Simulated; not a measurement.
PBE exchange is replaced step by step with exact exchange (0 % is PBE, 25 % PBE0; no dispersion term), basis def2-SVP. System: MnCl tetracyanoporphyrin (C₂₄H₈ClMnN₈). Charge 0, multiplicity 5. Geometry: r2SCAN-D4/def2-SVP, each spin state at its own.

Left out: 25, 35, 50 %, where a state is spin-contaminated, unstable or flagged.

Geometry of the quintet:

```
atom   x (Å)   y (Å)   z (Å)
  N1   3.052   5.177  -0.494
  C2   2.470   4.171  -0.402
  C3   1.764   2.934  -0.292
  C4   1.848   2.245   0.927
  C5   2.606   2.706   2.060
  C6   2.439   1.775   3.043
  C7   1.580   0.756   2.499
  N8   1.237   1.048   1.203
  C9   1.168  -0.382   3.209
 C10   1.626  -0.523   4.554
 N11   2.004  -0.641   5.651
 C12   0.340  -1.391   2.695
 C13  -0.062  -2.556   3.439
 C14  -0.858  -3.290   2.608
 C15  -0.932  -2.565   1.367
 N16  -0.186  -1.414   1.428
 C17  -1.664  -2.996   0.251
 C18  -2.383  -4.224   0.366
 N19  -2.966  -5.230   0.459
 C20  -1.742  -2.310  -0.971
 C21  -2.492  -2.777  -2.107
 C22  -2.324  -1.846  -3.091
 C23  -1.474  -0.822  -2.543
 N24  -1.115  -1.123  -1.253
 C25  -1.067   0.319  -3.251
 C26  -1.537   0.468  -4.591
 N27  -1.916   0.587  -5.687
 C28  -0.233   1.325  -2.739
 C29   0.179   2.484  -3.487
 C30   0.974   3.219  -2.656
 C31   1.038   2.499  -1.411
 N32   0.309   1.339  -1.479
 H33   3.188   3.627   2.083
 H34   2.853   1.764   4.051
 H35   0.236  -2.770   4.464
 H36  -1.356  -4.239   2.802
 H37  -3.068  -3.701  -2.133
 H38  -2.732  -1.839  -4.101
 H39  -0.112   2.694  -4.516
 H40   1.479   4.163  -2.853
Mn41  -0.175   0.108   0.072
Cl42  -1.997   1.230   0.825
```

Single mean-field runs in def2-SVP are fitted with def2-universal-jkfit. At PBE-D4/def2-SVP, PBE with 5 % exact exchange/def2-SVP, PBE with 10 % exact exchange/def2-SVP, PBE with 15 % exact exchange/def2-SVP the charge 0 triplet is spin-contaminated (final ⟨S²⟩ up to 2.29, 2.00 for a pure state).

HOMO and LUMO are taken over both spins.

```json
{"exact exchange (%)": "0", "HOMO (eV)": "-5.46", "LUMO (eV)": "-4.72", "gap (eV)": "0.74", "⟨S²⟩": "6.038", "triplet − quintet (kJ/mol)": "38.6"}
{"exact exchange (%)": "5", "HOMO (eV)": "-5.81", "LUMO (eV)": "-4.63", "gap (eV)": "1.18", "⟨S²⟩": "6.041", "triplet − quintet (kJ/mol)": "46.4"}
{"exact exchange (%)": "10", "HOMO (eV)": "-6.14", "LUMO (eV)": "-4.55", "gap (eV)": "1.58", "⟨S²⟩": "6.044", "triplet − quintet (kJ/mol)": "53.9"}
{"exact exchange (%)": "15", "HOMO (eV)": "-6.43", "LUMO (eV)": "-4.48", "gap (eV)": "1.96", "⟨S²⟩": "6.046", "triplet − quintet (kJ/mol)": "61.2"}
```

Timing: 8 timed runs behind this (inputs of 42 atoms) took 6.5 to 20 s of wall time each (median 13 s), on one NVIDIA H100 GPU, with 2 threads of AMD EPYC 7R13. Launch command: `dft run in.yaml --threads 2 --pin off --events-out ev --progress --plain --max-ram 22528MiB --backend cuda --devices 0, --max-vram 18GiB`. The hosts and some GPUs were shared, so the times are rough. The program was a development build.
